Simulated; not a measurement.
Program: an electronic-structure code.

Input file:

```yaml
crystal:
  periodic: [false, false, false]
  atoms:
    - { symbol: Ta, position_ang: [0.009079, -0.010443, -0.132157] }
    - { symbol: Cl, position_ang: [2.266713, 0.712988, -0.254008] }
    - { symbol: F, position_ang: [0.454885, -0.657208, 1.566685] }
    - { symbol: Cl, position_ang: [-0.154699, 0.220353, -2.45663] }
    - { symbol: F, position_ang: [-0.80099, 1.545995, 0.378901] }
    - { symbol: Cl, position_ang: [-1.806593, -1.466608, -0.121253] }
    - { symbol: F, position_ang: [1.171821, -2.019675, -0.656786] }
    - { symbol: H, position_ang: [2.085385, -1.984103, -0.670451] }
basis:
  gaussian: { orbitals: def2-SVP }
hamiltonian:
  xc: hf
neb:
  order_check: false
  images: 7
  f_tol: 0.03
  max_iterations: 8
  final_atoms:
    - { symbol: Ta, position_ang: [-0.53537746, -0.27915748, -0.12760356] }
    - { symbol: Cl, position_ang: [3.68698717, -0.39339401, -0.62373648] }
    - { symbol: F, position_ang: [0.47628829, 0.00920766, 1.39087047] }
    - { symbol: Cl, position_ang: [-0.09243512, 0.69810557, -2.15524192] }
    - { symbol: F, position_ang: [-1.58958286, 1.17650189, 0.39298997] }
    - { symbol: Cl, position_ang: [-2.3367289, -1.69662841, -0.05457757] }
    - { symbol: F, position_ang: [0.62600692, -1.71395886, -0.51893517] }
    - { symbol: H, position_ang: [2.99044296, -1.45937737, -0.64946473] }
  initial_path:
    images:
      - { positions_ang: [[0.009079, -0.010443, -0.132157], [2.266713, 0.712988, -0.254008], [0.454885, -0.657208, 1.566685], [-0.154699, 0.220353, -2.45663], [-0.80099, 1.545995, 0.378901], [-1.806593, -1.466608, -0.121253], [1.171821, -2.019675, -0.656786], [2.085385, -1.984103, -0.670451]] }
      - { positions_ang: [[0.01244644, -0.01063114, -0.08809885], [2.40982862, 0.52005378, -0.21184492], [0.3684364, -0.52392094, 1.66722077], [-0.13807597, 0.19857656, -2.44727467], [-0.82791821, 1.57784093, 0.33035766], [-1.66811644, -1.63130716, -0.09657978], [1.03943023, -1.96487939, -0.77602721], [2.02956993, -1.82443364, -0.72345201]] }
      - { positions_ang: [[0.01581388, -0.01081927, -0.0440407], [2.55294425, 0.32711956, -0.16968184], [0.28198781, -0.39063387, 1.76775655], [-0.12145295, 0.17680011, -2.43791934], [-0.85484642, 1.60968686, 0.28181432], [-1.52963988, -1.79600632, -0.07190656], [0.90703945, -1.91008378, -0.89526841], [1.97375486, -1.66476429, -0.77645301]] }
      - { positions_ang: [[0.01918131, -0.01100741, 1.745e-05], [2.69605987, 0.13418534, -0.12751877], [0.19553921, -0.25734681, 1.86829232], [-0.10482992, 0.15502367, -2.42856402], [-0.88177462, 1.64153279, 0.23327098], [-1.39116331, -1.96070548, -0.04723333], [0.77464868, -1.85528817, -1.01450962], [1.91793979, -1.50509493, -0.82945402]] }
      - { positions_ang: [[0.02254875, -0.01119555, 0.0440756], [2.8391755, -0.05874888, -0.08535569], [0.10909061, -0.12405974, 1.9688281], [-0.0882069, 0.13324723, -2.41920869], [-0.90870283, 1.67337872, 0.18472764], [-1.25268675, -2.12540464, -0.02256011], [0.64225791, -1.80049256, -1.13375082], [1.86212472, -1.34542558, -0.88245502]] }
      - { positions_ang: [[-0.1169328, -0.07818603, 0.00115581], [3.05112841, -0.14241016, -0.21995089], [0.20089003, -0.09074289, 1.82433869], [-0.08926395, 0.27446182, -2.353217], [-1.07892284, 1.54915951, 0.23679322], [-1.52369729, -2.01821058, -0.03056448], [0.63819516, -1.77885914, -0.98004691], [2.14420428, -1.37391352, -0.82420745]] }
      - { positions_ang: [[-0.25641436, -0.14517651, -0.04176398], [3.26308133, -0.22607144, -0.35454608], [0.29268945, -0.05742604, 1.67984928], [-0.09032101, 0.4156764, -2.28722531], [-1.24914284, 1.4249403, 0.2888588], [-1.79470783, -1.91101653, -0.03856884], [0.63413241, -1.75722571, -0.826343], [2.42628384, -1.40240147, -0.76595988]] }
      - { positions_ang: [[-0.39589591, -0.21216699, -0.08468377], [3.47503425, -0.30973273, -0.48914128], [0.38448887, -0.02410919, 1.53535987], [-0.09137807, 0.55689099, -2.22123361], [-1.41936285, 1.3007211, 0.34092439], [-2.06571836, -1.80382247, -0.04657321], [0.63006966, -1.73559228, -0.67263909], [2.7083634, -1.43088942, -0.70771231]] }
      - { positions_ang: [[-0.53537746, -0.27915748, -0.12760356], [3.68698717, -0.39339401, -0.62373648], [0.47628829, 0.00920766, 1.39087047], [-0.09243512, 0.69810557, -2.15524192], [-1.58958286, 1.17650189, 0.39298997], [-2.3367289, -1.69662841, -0.05457757], [0.62600692, -1.71395886, -0.51893517], [2.99044296, -1.45937737, -0.64946473]] }
  n_images: 5
```

Run as:

```bash
$ dft run input.yaml --threads 2 --pin off --max-ram 3072MiB --backend cpu --events-out ev --progress --plain --runs-dir out
```

Question: What happens when this is run?

Answer: The input was rejected before any iteration.

```
Error: YAML parse error: error: line 41 column 3: unknown field `n_images`, expected one of images, spring, climbing, order_check, relax_end_points, f_tol, exx_force_gate, max_iterations, max_displacement, density_extrapolation, optimiser, initial_path, freeze_fraction, magnetization_jump, magnetization_bend, levels_near_fermi, parallel_images, constraints, final_atoms
  --> <input>:41:3
   |
39 |       - { positions_ang: [[-0.39589591, -0.21216699, -0.08468377], …
40 |       - { positions_ang: [[-0.53537746, -0.27915748, -0.12760356], …
41 |   n_images: 5
   |   ^ unknown field `n_images`, expected one of images, spring, climbing, order_check, relax_end_points, f_tol, exx_force_gate, max_iterations, max_displacement, density_extrapolation, optimiser, initial_path, freeze_fraction, magnetization_jump, magnetization_bend, levels_near_fermi, parallel_images, constraints, final_atoms
```

The run behind this (8 atoms in its input) lasted 0.03 s of wall time on 2 threads of Arm Neoverse V1. The host was shared, so the time is rough. The program was a development build.
